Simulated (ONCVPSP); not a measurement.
## protactinium: excitation energies, all-electron against ONCV

```
Element                 : Pa (Z = 91)
Generator               : ONCVPSP 4.0.1
Type                    : optimised norm-conserving Vanderbilt (ONCV)
Functional              : Wu-Cohen
Relativity              : fully relativistic
Frozen core             : [Xe] 4f14 5d10
Valence charge          : 13
Reference configuration : 5f1 6s2 6p6 6d2 7s2
Partial waves           : 6s+7s: rc 2.15 bohr, ncon 4, nbas 7, qcut 5.3 1/bohr, 2 projectors; 6p: rc 1.95 bohr, ncon 4, nbas 8, qcut 3.5 1/bohr, 2 projectors, debl 0.6 Ha; 6d: rc 3.70 bohr, ncon 4, nbas 8, qcut 4 1/bohr, 2 projectors, debl 3.8 Ha; 5f: rc 1.60 bohr, ncon 5, nbas 10, qcut 11.9 1/bohr, 2 projectors, debl 2.7 Ha
Local potential         : polynomial inside 1.10 bohr (lpopt 3, dvloc0 0 Ha)
Core correction         : none
```

Open shells are filled in proportion to 2j + 1.

In the p channel the program set the typed energies aside and used -0.816, 0.250 Ha (j = l + 1/2; the other j can differ).

Energies are relative to the spin-unpolarised reference configuration 5f1 6s2 6p6 6d2 7s2; without spin polarisation the order of configurations can differ from experiment.

```json
{"valence configuration": "5f2 6s2 6p6 6d1 7s2", "charge": "0", "ΔE all-electron (eV)": "-0.808", "error AE − PS (meV)": "-9.4"}
{"valence configuration": "5f2 6s2 6p6 6d1 7s1", "charge": "+1", "ΔE all-electron (eV)": "5.827", "error AE − PS (meV)": "-2.3"}
{"valence configuration": "5f2 6s2 6p6 6d1 7s0", "charge": "+2", "ΔE all-electron (eV)": "17.596", "error AE − PS (meV)": "+5.1"}
{"valence configuration": "5f2 6s2 6p6 6d0 7s0", "charge": "+3", "ΔE all-electron (eV)": "35.411", "error AE − PS (meV)": "-30"}
```

Levels in the configuration 5f2 6s2 6p6 6d0 7s0:

| level | all-electron (eV) | pseudo (eV) |
| --- | --- | --- |
| 5f j=7/2 | -23.780 | -23.774 |
| 5f j=5/2 | -24.533 | -24.525 |
| 6s j=1/2 | -67.646 | -67.590 |
| 6p j=3/2 | -42.081 | -42.086 |
| 6p j=1/2 | -50.553 | -50.503 |

Note: ghosts flagged at negative energy: s at -193.0 eV, p3/2 at -12.4 eV; GHOST(+) flagged for p1/2 at 28.4 eV, d5/2 at 94.5 eV, d3/2 at 105.9 eV. A true bound ghost makes a file unfit for plane-wave use.

The ONCVPSP run behind this took 17 s (wall time) on one thread (processor not recorded).
